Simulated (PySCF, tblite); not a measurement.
Isomers of C4H7FO2Si, one GFN2-xTB conformer each. Single-point energies are computed at PBE0/pcSseg-1 (PySCF, gas phase, no added dispersion term), electronic only.

Question: Rank them by PBE0/pcSseg-1 energy, lowest first (kcal/mol).
A. `[O:1]=[C:2]([OH:3])[C@:4]1([CH2:5][F:6])[CH2:7][SiH2:8]1` with O1–C2–O3–H 0°, O1–C2–C4–C5 170°, C2–C4–C5–F6 161°
B. `[O:1]=[C:2]([OH:3])[C@@H:4]1[CH2:5][SiH2:6][C@H:7]1[F:8]` with O1–C2–O3–H 1°, O1–C2–C4–C5 36°, C2–C4–C5–Si6 -131°, C4–C5–Si6–C7 10°, C5–Si6–C7–F8 -126°, C2–C4–C7–Si6 133°

Answer: B (0.0), A (5.3).

As drawn, the lower has a four-membered ring, which the higher lacks; the higher has a three-membered ring, which the lower lacks. GFN2-xTB itself gives, in the same order: 0.0, 8.4. Both levels put the same isomer lowest.

Question: Which frontier levels, dipoles and rotational constants go with these structures?

Answer: 
| SMILES | HOMO (eV, PBE0/pcSseg-1) | LUMO (eV) | dipole (D) | A, B, C (MHz) |
| --- | --- | --- | --- | --- |
| O=C(O)[C@@H]1C[SiH2][C@H]1F | -7.89 | -0.48 | 1.03 | 2700, 1248, 979.2 |
| O=C(O)[C@]1(CF)C[SiH2]1 | -7.33 | -0.67 | 0.59 | 2247, 1553, 1086 |

Question: What happens when harmonic zero-point energies from GFN2-xTB frequencies are added?

Answer: 
```
                     SMILES  ZPE (kcal/mol)  electronic (kcal/mol)  with ZPE (kcal/mol)
O=C(O)[C@@H]1C[SiH2][C@H]1F            64.6                    0.0                  0.0
    O=C(O)[C@]1(CF)C[SiH2]1            64.2                    5.3                  4.9
```

The zero-point energies span 0.4 kcal/mol. The order is unchanged.

Wall-clock times with 15 atoms in the input: PBE0/pcSseg-1 NMR shielding in PySCF (2 runs), 46 to 48 s each. They ran on one thread of Arm Neoverse N1. Each time covers all that its run computed. The hosts were shared, so the times are rough.
